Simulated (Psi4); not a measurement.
H$_{2}$F$_{4}$Ga$_{2}$, singlet, at the geometry of the source list.

Here is a job for Psi4.
```
memory 2 GB

molecule {
0 1
Ga    1.26510000    0.00000000    0.00000000
Ga   -1.26510000    0.00000000   -0.00000000
H    -0.00000000    1.33270000   -0.00000000
F     2.08290000   -0.00000000    1.52740000
F     2.08290000   -0.00000000   -1.52740000
H    -0.00000000   -1.33270000   -0.00000000
F    -2.08290000   -0.00000000    1.52740000
F    -2.08290000   -0.00000000   -1.52740000
}

set {
  basis 3-21g
}

energy('b3lyp')
print_variables()
```

Q: What is the computed dipole moment (B3LYP/3-21G (Psi4))?

A: 0.00 D

Q: Predict the nuclear repulsion energy from B3LYP/3-21G.

A: 816.5841 Eh

Q: What number of basis functions does B3LYP/3-21G give?

A: 86

Q: What total energy does B3LYP/3-21G give?

A: -4229.5478 Eh
